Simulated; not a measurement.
# Which method gave which barrier?

Saddle point of CH₇BBrN, singlet (CH₆BN ([BH2][NH][CH3]) + HBr → BH₂Br ([BH2][Br]) + CH₅N ([CH3][NH2]) (still joined by a long B–N bond); bonds formed: B1–Br7, N2–H6; bonds broken: H6–Br7; bonds weakened to dative contacts: B1–N2), PBE0-D4/def2-TZVP structure:

B1  (-0.968, 0.703, 0.610)
N2  (0.216, -0.158, 0.452)
C3  (0.286, -1.187, -0.585)
H4  (-1.107, 1.261, 1.650)
H5  (-1.770, 0.708, -0.266)
H6  (0.798, 0.900, -0.001)
Br7  (0.929, 2.493, -0.590)
H8  (0.703, -0.405, 1.304)
H9  (-0.078, -0.758, -1.518)
H10  (1.318, -1.507, -0.727)
H11  (-0.328, -2.052, -0.328)
(Å)

Computed with an electronic-structure code (basis: def2-TZVPP, with def2-QZVPP for the basis limit); correlated methods freeze the cores. Filled d shells of the heavier atoms are correlated. The def2 sets are not built for correlating such inner shells, so the correlated values are less sure here. Extrapolation: Hartree–Fock as exp(−7.88 √X), correlation as X^−2.97. Four methods, as single points on the PBE0-D4 structures, gave these electronic barriers from the start structure: 0.313, 0.472, 0.672, 0.806 eV.

(1) The methods were, in alphabetical order, CCSD(T), HF, r2SCAN-D4, SPW92. Which gave which? (Judge from chemistry; the calculation decides.)

The T1 diagnostic stays at or below 0.010.

## Answers

(1) The calculation gives: SPW92 0.313; r2SCAN-D4 0.472; CCSD(T) 0.672; HF 0.806 eV. For comparison, CCSD(T) at an estimated basis limit (MP2 extrapolated from triple and quadruple zeta, plus CCSD(T) − MP2 in triple zeta) gives 0.623 eV.

Labels in which every atom is bracketed show which atoms are joined, not bond orders.

For scale, one of the runs: CCSD(T)/def2-TZVPP, 239 basis functions, launched by `dft run in.yaml --threads 8 --pin off --events-out ev --progress --plain --max-ram 19148MiB`. Hardware: 8 CPU threads of an Arm Neoverse V1, shared host. Wall time 99 s; peak host memory 4.8 GiB.
